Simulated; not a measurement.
Reactions of `C[SiH2]C[SiH3]`.

Computed with an electronic-structure code on PBE0-D4/def2-TZVP structures; ΔE is electronic, products minus reactants. CBS: MP2 limit from def2 TZ/QZ plus the TZ coupled-cluster correction, frozen cores. This one scheme is used for every species. Functionals use def2-TZVPP. No spin–orbit coupling; open shells (•) take unrestricted orbitals. For Ga, Ge outer-core shells are correlated without core-valence functions, which leaves a few kJ/mol of doubt a bond. Scalar relativity is left out up to krypton. One conformer a species, not always the lowest.

```json
{"reaction": "`C[SiH2]C[SiH3]` + `[SH][GaH2]` → `C[SiH2][S][GaH2]` + `C[SiH3]`", "CCSD(T)/CBS(def2) (kcal/mol)": "-15.0"}
{"reaction": "`C[SiH2]C[SiH3]` + `[NH2][GeH3]` → `C[SiH2][NH][GeH3]` + `C[SiH3]`", "CCSD(T)/CBS(def2) (kcal/mol)": "?"}
{"reaction": "`C[SiH2]C[SiH3]` + `C=NC=N` → `C=N/C=N/[SiH3]` + `C[SiH2]C`", "CCSD(T)/CBS(def2) (kcal/mol)": "-8.1"}
{"reaction": "`C[SiH2]C[SiH3]` → `[CH3]`• + `[SiH2]C[SiH3]`•", "CCSD(T)/CBS(def2) (kcal/mol)": "95.0"}
{"reaction": "`C[SiH2]C[SiH3]` + `OC[SiH2]O` → `OC[SiH2]O[SiH3]` + `C[SiH2]C`", "CCSD(T)/CBS(def2) (kcal/mol)": "-25.3"}
{"reaction": "`C[SiH2]C[SiH3]` + `BS[SiH2]C` → `BS[SiH2][SiH2]C` + `CC[SiH3]`", "CCSD(T)/CBS(def2) (kcal/mol)": "?"}
{"reaction": "`C[SiH2]C[SiH3]` → `CC[SiH2][SiH3]`", "CCSD(T)/CBS(def2) (kcal/mol)": "?"}
{"reaction": "`C[SiH2]C[SiH3]` + `CC(C)S` → `CC(C)([SiH3])S` + `C[SiH2]C`", "CCSD(T)/CBS(def2) (kcal/mol)": "4.1"}
{"reaction": "`C[SiH2]C[SiH3]` + HCl → `C[SiH2]CCl` + SiH₄", "CCSD(T)/CBS(def2) (kcal/mol)": "18.1"}
{"reaction": "`C[SiH2]C[SiH3]` → `CC[SiH3]` + `[SiH2]`", "CCSD(T)/CBS(def2) (kcal/mol)": "70.0"}
```

Q: Fill in the missing values. (Estimate.)

A: the program gave: `C[SiH2]C[SiH3]` + `[NH2][GeH3]` → `C[SiH2][NH][GeH3]` + `C[SiH3]`: -13.5 kcal/mol; `C[SiH2]C[SiH3]` + `BS[SiH2]C` → `BS[SiH2][SiH2]C` + `CC[SiH3]`: +14.1 kcal/mol; `C[SiH2]C[SiH3]` → `CC[SiH2][SiH3]`: +13.3 kcal/mol.

Largest T1 diagnostic: 0.015, for `C=N/C=N/[SiH3]`.

Wall-clock times of runs on species here (2 to 15 atoms): PBE0-D4/def2-TZVPP single point (23 runs), 0.2 to 6.5 s each on 2 to 4 threads, plus one NVIDIA H100 GPU for one of the runs; PBE0-D4/def2-TZVP vibrational analysis (18 runs), 0.9 s to 3.1 min each on 2 to 4 threads, plus one NVIDIA H100 GPU for one of the runs. They ran on various AMD EPYC, Arm Neoverse and Intel Xeon processors (where recorded). Some hosts and some GPUs were shared with other jobs. The program was a development build.
